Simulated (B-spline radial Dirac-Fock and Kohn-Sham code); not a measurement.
# X-ray scattering factor of Lv

System: the Lv atom in the configuration [Rn] 5f14 6d10 7s2 7p4 (predicted ground configuration).

The run's input, task.json:

```json
{"items": [{
  "Z": 116,
  "q": 0,
  "cfg": [[1, 0, 2], [2, 0, 2], [2, 1, 6], [3, 0, 2], [3, 1, 6], [3, 2, 10], [4, 0, 2], [4, 1, 6], [4, 2, 10], [4, 3, 14], [5, 0, 2], [5, 1, 6], [5, 2, 10], [5, 3, 14], [6, 0, 2], [6, 1, 6], [6, 2, 10], [7, 0, 2], [7, 1, 4]],
  "A": 293,
  "rrms": 6.1226,
  "do": ["scatter"],
  "s": [0.0, 0.05, 0.1, 0.15, 0.2, 0.25, 0.3, 0.35, 0.4, 0.45, 0.5, 0.6, 0.7, 0.8, 0.9, 1.0, 1.1, 1.2, 1.4, 1.6, 1.8, 2.0, 2.5, 3.0, 3.5, 4.0, 5.0, 6.0],
  "pz": [0, 0.1, 0.2, 0.3, 0.4, 0.5, 0.6, 0.8, 1.0, 1.2, 1.4, 1.6, 1.8, 2.0, 2.5, 3.0, 4.0, 5.0, 7.0, 10.0, 15.0, 20.0, 30.0, 40.0, 60.0, 100.0],
  "hv_scatter": [1000, 2000, 5000, 8047.8, 10000, 17479.3, 20000, 30000, 50000, 100000, 200000, 500000, 1000000]
}]}
```

Launch: `python xray_run.py task.json out`

Ground-state iterations (step, energy in Ha, error):

```
  1 -52195.43602386 1.02e+01
  2 -52205.61579657 5.93e-01
  3 -52206.31249274 2.17e-01
  4 -52206.36397413 9.14e-02
  5 -52206.37093426 1.63e-02
  6 -52206.37153260 2.13e-03
  7 -52206.37155419 2.50e-04
  8 -52206.37155508 7.20e-05
  9 -52206.37155523 2.85e-05
 10 -52206.37155525 2.41e-06
 11 -52206.37155525 1.17e-07
```

Method: Dirac-Fock orbitals of the configuration average with a finite nucleus. Computed with a radial atomic solver. f₀ is the Fourier transform of the spherical electron density, S the Waller-Hartree incoherent function, and s = sin θ/λ. The electron scattering factor follows from the Mott-Bethe formula f_e = 0.023934 Å⁻¹·(Z − f₀)/s².

```
s (Å⁻¹)       f₀        S  f_e (Å)
      0  116.000    0.000        –
   0.05  114.290    1.915   16.370
    0.1  110.034    5.696   14.279
   0.15  104.707    9.578   12.013
    0.2   99.176   13.299   10.066
   0.25   93.789   16.719    8.506
    0.3   88.683   19.876    7.265
   0.35   83.917   22.880    6.268
    0.4   79.510   25.757    5.459
   0.45   75.450   28.478    4.793
    0.5   71.716   31.032    4.240
    0.6   65.104   35.725    3.384
    0.7   59.449   39.994    2.762
    0.8   54.574   43.873    2.297
    0.9   50.355   47.396    1.940
      1   46.698   50.635    1.659
    1.1   43.524   53.649    1.434
    1.2   40.760   56.464    1.251
    1.4   36.192   61.576    0.975
    1.6   32.502   66.137    0.781
    1.8   29.336   70.183    0.640
      2   26.501   73.655    0.536
    2.5   20.602   80.173    0.365
      3   16.549   85.086    0.264
    3.5   14.094   89.340    0.199
      4   12.538   93.030    0.155
      5   10.165   98.543    0.101
      6    8.080  102.158    0.072
```

f₀ starts at the number of electrons, 116, and has fallen to half at s ≈ 0.73 Å⁻¹. The sum of ⟨r²⟩ over the electrons is 97.93 bohr². It fixes the forward electron scattering factor, f_e(0) = (a₀/3)Σ⟨r²⟩ = 17.275 Å.
